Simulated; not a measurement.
Reactions of H4InNO (`[NH2][InH][OH]`).

Program: an electronic-structure code. Geometries: PBE0-D4/def2-TZVP. ΔE: electronic, gas phase. CBS: MP2 limit from def2 TZ/QZ plus the TZ coupled-cluster correction, frozen cores. This one scheme is used for every species. Functionals use def2-TZVPP. No spin–orbit coupling; open shells (•) take unrestricted orbitals. def2 core potentials past Kr. For In outer-core shells are correlated without core-valence functions, which leaves a few kJ/mol of doubt a bond. Each species was taken in one conformer, which may not be the lowest.

```tsv
reaction	PBE-D4 (kJ/mol)	CCSD(T)/CBS(def2) (kJ/mol)
`[NH2][InH][OH]` + `ClBCl` → `[OH][InH][B](Cl)Cl` + NH₃	7	19
`[NH2][InH][OH]` + HCl → `[OH][InH][Cl]` + NH₃	-115	-112
`[NH2][InH][OH]` + `[CH3]`• → `[NH2][In][OH]`• + CH₄	-184	-159
`[NH2][InH][OH]` + HCl → `[NH2][InH][Cl]` + H₂O	-92	-95
`[NH2][InH][OH]` + CH₃NH₂ → `C[NH][InH][OH]` + NH₃	1	0
```

Largest T1 diagnostic: 0.021, for `[NH2][In][OH]`•.

Wall-clock times of runs on species here: PBE0-D4/def2-TZVP vibrational analysis (12 runs), 0.8 s to 2.1 min each. They ran on 2 to 4 threads of AMD EPYC 7R13 or Intel Xeon 6975P-C (where recorded). Some shared hosts; development build.
